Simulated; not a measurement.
Input (PBE0/def2-TZVP):

Input:
```yaml
crystal:
  periodic: [false, false, false]
  atoms:
    - {symbol: Ru, position_ang: [-0.00885285, -0.01381596, 0.02488760]}
    - {symbol: O, position_ang: [1.47761042, -0.30354551, -0.76717079]}
    - {symbol: O, position_ang: [-0.50879939, -0.79404359, 1.43036356]}
    - {symbol: O, position_ang: [-0.92012034, 1.17357687, -0.80007459]}
basis:
  gaussian:
    orbitals: def2-TZVP
hamiltonian:
  xc: {name: PBE0}
magnetization: {spin_polarized: true, initial_magnetization: 2}
```

End of the output:

```
integrals: 0.05 GiB planned
831 factors; their error is unknown
mean field: 0.59 GiB planned
mean field evaluation 1: about -8698.3518 eV, gradient 7.6e1 eV
mean field evaluation 2: about -8515.4113 eV, gradient 2.3e2 eV
mean field evaluation 4: about -8708.1471 eV, gradient 4.9e1 eV
mean field evaluation 8: about -8717.0273 eV, gradient 9.0e-1 eV
mean field evaluation 16: about -8717.0797 eV, gradient 8.9e-3 eV
mean field evaluation 32: about -8717.0797 eV, gradient 2.8e-5 eV
mean field -8717.07971937 eV, -320.3467710380 hartree, gradient 2.8e-5 eV, S^2 2.204550; 2 other end points of the search recorded, 0 dependent functions left out
reference -8717.07975557 eV, -320.3467723682 hartree; 21, 19 occupied and 112, 114 virtual orbitals, 831 factors
Total energy: -8717.07975557 eV, -320.3467723682 hartree
```

This is an excited triplet: at this geometry the singlet lies 0.87 eV lower at RI-MP2/CBS(def2-TZVPPD,def2-QZVPPD)+[CCSD(T)-MP2]/def2-SVPD.

The determinant is spin-contaminated: <S^2> is 2.20 against 2.00 for a pure state.
